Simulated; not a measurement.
## One reagent, a row of partners

Four-centre ligand exchange: CH₄O ([CH3][OH]) meets different compounds of Si. Each row is one chosen step, not always the lowest open to these reactants.

Gas-phase electronic energies, without zero-point energy, by CCSD(T) at an estimated basis limit (MP2 extrapolated from triple and quadruple zeta, plus CCSD(T) − MP2 in triple zeta); the program, def2-TZVPP and QZVPP, frozen cores, on PBE0-D4/def2-TZVP structures. Extrapolation: Hartree–Fock as exp(−7.88 √X), correlation as X^−2.97. All energies, in kcal/mol, count from the separated reactants, without counterpoise correction; the start and end structures are the complexes reached by relaxing down from the saddle, and deeper ones may exist. Brackets give SMILES, or, where every atom is bracketed, only which atoms are joined. Steps whose reference was doubtful or whose search ended elsewhere are left out.

| reactants | products | broken | formed | start structure | saddle | end structure | saddle by PBE0-D4/TZ |
| --- | --- | --- | --- | --- | --- | --- | --- |
| Si₂H₆ ([SiH3][SiH3]) + CH₄O ([CH3][OH]) | CH₆OSi ([CH3][O][SiH3]) + SiH₄ | H–O, Si–Si | H–Si, O–Si | -3.41 | 36.80 | -22.83 | 33.07 |
| SiH₄O ([OH][SiH3]) + CH₄O ([CH3][OH]) | CH₆OSi ([CH3][O][SiH3]) + H₂O | H–O, O–Si | H–O, O–Si | -4.60 | 23.23 | -6.38 | 19.93 |
| SiH₃F ([F][SiH3]) + CH₄O ([CH3][OH]) | CH₆OSi ([CH3][O][SiH3]) + HF | F–Si, H–O | F–H, O–Si | -3.84 | ? | 0.36 | 20.59 |

Q: What is the height of the saddle for SiH₃F ([F][SiH3]) + CH₄O ([CH3][OH])? (Judge from chemistry; the value comes from the calculation.)

A: By the calculation: 23.94 kcal/mol relative to the separated reactants, between the members at 23.23 and 36.80; above its start structure the barrier is 23.94 − (-3.84) ≈ 27.78 kcal/mol.

Q: How do the PBE0-D4 saddles lie against the coupled-cluster estimate?

A: All lower, by 3.31 to 3.74 kcal/mol.

No T1 diagnostic of these runs exceeds 0.013.

For scale, one of the runs: CCSD(T)/def2-TZVPP, 286 basis functions, launched by `dft run in.yaml --threads 8 --pin off --events-out ev --progress --plain --max-ram 19148MiB`. Hardware: 8 CPU threads of an Arm Neoverse V1, shared host. Wall time 100 s; peak host memory 8.2 GiB.
